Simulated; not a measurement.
The multiplicity was assumed; other spin states weren't computed. def2 core potentials replace the inner electrons of Ta, W.

# [(CH3O)TaW5O18]2- (charge -2, multiplicity 1)

The numbers are results of PBE0-D3(BJ)/def2-SVP // PBE-D3(BJ)/def2-SVP run with an electronic-structure code, not measurements.

The HOMO is -2.29 eV and the total energy is -50627.78 eV.

```xyz
29

Ta     1.5234     0.0180     0.0788
W     -0.6275     2.5256     0.0952
W     -0.7247     0.1568     2.4958
W     -3.1520     0.2811     0.1492
W     -0.8985    -2.2379     0.1255
W     -0.8013     0.1307    -2.2748
O      1.2241     1.9822     0.0697
O      1.1447     0.0487     2.0291
O      0.9978    -1.9054     0.0919
O      1.0770     0.0252    -1.8645
O     -0.6445     2.0372     1.9836
O     -2.5388     2.1192     0.1296
O     -0.7060     2.0175    -1.7858
O     -2.6150     0.2627     2.0110
O     -0.8596    -1.7265     2.0084
O     -2.7511    -1.6144     0.1537
O     -2.6749     0.2426    -1.7281
O     -0.9234    -1.7478    -1.7626
O      3.4341    -0.1726    -0.0314
C      4.5721    -0.7586    -0.5606
H      4.5823    -1.8601    -0.3820
H      5.4934    -0.3302    -0.0978
H      4.6378    -0.5958    -1.6626
O     -0.5722     4.2569     0.0851
O     -0.7399     0.1689     4.2279
O     -4.8792     0.3791     0.1760
O     -1.0390    -3.9648     0.1367
O     -0.8713     0.1232    -4.0060
O     -0.6675     0.1384     0.1090
```
Charge -2, spin multiplicity 1.
